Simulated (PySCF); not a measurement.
H₆InN, neutral, multiplicity 1. Atoms are numbered in the order given.

```xyz
8

In     0.0000     0.0000     0.3946
H      1.4948     0.8630     0.5826
H     -1.4948     0.8630     0.5826
H      0.0000    -1.7260     0.5826
N      0.0000     0.0000    -2.0002
H     -0.8200    -0.4734    -2.3605
H      0.8200    -0.4734    -2.3605
H      0.0000     0.9469    -2.3605
```
Charge 0, spin multiplicity 1.

Coordinates come from a PBE0-D3(BJ)/def2-TZVP optimisation. The def2 effective core potentials stand for the cores of In; spin–orbit coupling is left out.

The numbers are results of C-PCM-M06-2X/def2-SVP run with PySCF, not measurements.

The values are the electrostatic part of the solvation free energy, E(continuum) − E(gas) at the gas-phase geometry, in a cavity of scaled van der Waals radii (PySCF's table); cavitation and dispersion terms are not included. A continuum can't describe solvent molecules that bind to the metal. In vacuum the orbital gap is 8.72 eV. The dipole moment in vacuum is 4.99 D.

```csv
solvent,ε,ΔG(elec) (kcal/mol),dipole (D),gap (eV)
water,78.36,-11.3,5.93,9.41
benzene,2.27,-6.0,5.47,9.13
acetonitrile,35.69,-11.1,5.91,9.40
```
